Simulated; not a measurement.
Results of a calculation; reference values are marked as such.
All-electron atom: Og6+ in [Rn] 5f14 6d(3/2: 3, 5/2: 6) 7s2 7p(1/2: 1, 3/2: 0) (not the ground configuration).

Code: a radial shooting solver on a logarithmic mesh with Libxc functionals. Model: Dirac Kohn-Sham, relativistic LDA (MacDonald-Vosko exchange, VWN5 correlation), spin-unpolarised, spherical densities, finite nucleus; Fermi nuclear charge, rms radius 6.14 fm (estimated from 0.836 A^(1/3) + 0.57 fm).

Energy parts (hartree):
total: -54615.2040
kinetic: 82814.1816
electron-nucleus: -155621.2476
Hartree: 18754.5258
exchange-correlation: -562.6638

Orbitals (lengths in bohr, moments of r in powers of bohr):
| orbital | occ. | eigenvalue (hartree) | <1/r> | small-component weight |
|---|---|---|---|---|
| 1s1/2 | 2 | -8065.757 | 213.0 | 2.34e-01 |
| 2s1/2 | 2 | -1686.692 | 58.32 | 5.87e-02 |
| 2p1/2 | 2 | -1652.738 | 59.98 | 5.98e-02 |
| 2p3/2 | 4 | -1121.721 | 30.51 | 4.31e-02 |
| 3s1/2 | 2 | -460.4918 | 20.07 | 2.07e-02 |
| 3p1/2 | 2 | -442.2483 | 20.37 | 2.09e-02 |
| 3p3/2 | 4 | -312.3600 | 12.53 | 1.59e-02 |
| 3d3/2 | 4 | -282.2993 | 12.44 | 1.59e-02 |
| 3d5/2 | 6 | -261.5691 | 11.42 | 1.49e-02 |
| 4s1/2 | 2 | -137.4366 | 8.458 | 8.21e-03 |
| 4p1/2 | 2 | -128.0576 | 8.458 | 8.18e-03 |
| 4p3/2 | 4 | -90.32448 | 5.801 | 6.24e-03 |
| 4d3/2 | 4 | -75.44384 | 5.641 | 6.02e-03 |
| 4d5/2 | 6 | -69.69773 | 5.271 | 5.64e-03 |
| 4f5/2 | 6 | -50.14155 | 5.071 | 5.29e-03 |
| 4f7/2 | 8 | -48.41299 | 4.934 | 5.14e-03 |
| 5s1/2 | 2 | -39.87416 | 3.922 | 3.23e-03 |
| 5p1/2 | 2 | -35.48683 | 3.845 | 3.13e-03 |
| 5p3/2 | 4 | -24.19055 | 2.814 | 2.33e-03 |
| 5d3/2 | 4 | -17.72679 | 2.622 | 2.08e-03 |
| 5d5/2 | 6 | -16.18485 | 2.468 | 1.93e-03 |
| 5f5/2 | 6 | -8.38262 | 2.144 | 1.52e-03 |
| 5f7/2 | 8 | -8.02144 | 2.087 | 1.46e-03 |
| 6s1/2 | 2 | -10.53603 | 1.799 | 1.06e-03 |
| 6p1/2 | 2 | -8.80484 | 1.702 | 9.67e-04 |
| 6p3/2 | 4 | -6.06731 | 1.274 | 6.57e-04 |
| 6d3/2 | 3 | -3.92124 | 1.072 | 4.79e-04 |
| 6d5/2 | 6 | -3.64400 | 1.008 | 4.33e-04 |
| 7s1/2 | 2 | -3.29181 | 0.7969 | 2.76e-04 |
| 7p1/2 | 1 | -2.75637 | 0.7253 | 2.33e-04 |
| 7p3/2 | 0 | -2.18956 | 0.5798 | 1.68e-04 |

The highest occupied level is 7p1/2 at -75.005 eV. The electron density at the nucleus is 5.947e+07 e/bohr^3. The density falls to 0.001 e/bohr^3 at r = 3.16 bohr.

Time and hardware: the calculation behind this took 0.23 s (wall time) on one thread (processor not recorded).
